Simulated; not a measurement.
Ge II, configuration [Ar] 3d10 4s2 4p1. All-electron calculation, scalar-relativistic Kohn-Sham, PBE, spin-polarised, spherical densities, finite nucleus; open shells are filled with parallel spins first; Fermi nuclear charge, rms radius 4.0742 fm. Program: a radial shooting solver on a logarithmic mesh with Libxc functionals.

Unscreened Slater integrals over Kohn-Sham orbitals (cm^-1). They are taken over the spin-up orbitals.

integral    value
F0(4p,4p)   78106
F2(4p,4p)   40712
F0(4p,4s)   86044
G1(4p,4s)   55728
F0(4p,3d)  101960
F2(4p,3d)   19538
G1(4p,3d)  7330.9
G3(4p,3d)  6261.0
F0(4p,3p)  102860
F2(4p,3p)   16775
G0(4p,3p)  3961.2
G2(4p,3p)  4502.0
F0(4s,4s)   97429
F0(4s,3d)  124190
G2(4s,3d)   12027
F0(4s,3p)  125730
G1(4s,3p)  7415.9
F0(3d,3d)  276540
F2(3d,3d)  128600
F4(3d,3d)   80145
F0(3d,3p)  289740
F2(3d,3p)  137160
G1(3d,3p)  168240
G3(3d,3p)  102760
F0(3p,3p)  306560
F2(3p,3p)  153170

Derived for the open shells (J is the average intra-shell exchange parameter used in DFT+U). 4p: J = F2/5 = 8142 cm^-1.

The run behind this took 0.2 s on one thread (processor not recorded).
